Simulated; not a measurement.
Results of a calculation; reference values are marked as such.
Ga, configuration [Ar] 3d10 4s2 4p1 (the NIST ground configuration). Code: a radial shooting solver on a logarithmic mesh with Libxc functionals. Model: Dirac Kohn-Sham, PBE, spin-unpolarised, spherical densities, finite nucleus; open shells fill j = l - 1/2 first; Fermi nuclear charge, rms radius 3.9973 fm.

Normalised radial functions P(r) = r R(r) (large component), r in bohr:

r,3d3/2
0.00285,0.0000
0.003771,0.0000
0.00503,0.0001
0.006655,0.0001
0.008876,0.0003
0.01174,0.0006
0.01566,0.0013
0.02073,0.0028
0.02764,0.0062
0.03658,0.0130
0.04878,0.0272
0.06455,0.0540
0.0854,0.1031
0.1139,0.1901
0.1507,0.3234
0.201,0.5153
0.266,0.7380
0.3547,0.9548
0.4694,1.0841
0.626,1.0737
0.8283,0.9263
1.105,0.6921
1.462,0.4535
1.95,0.2504
2.58,0.1163
3.413,0.0422
4.552,0.0106
6.023,0.0018
8.033,0.0002
10.63,0.0000

3d3/2: eigenvalue -19.357 eV, 0 radial nodes, <r> = 0.807 bohr, 90 % of the charge inside 1.39 bohr.

Cost: the run behind this took 0.12 s (wall time) on one thread (processor not recorded).
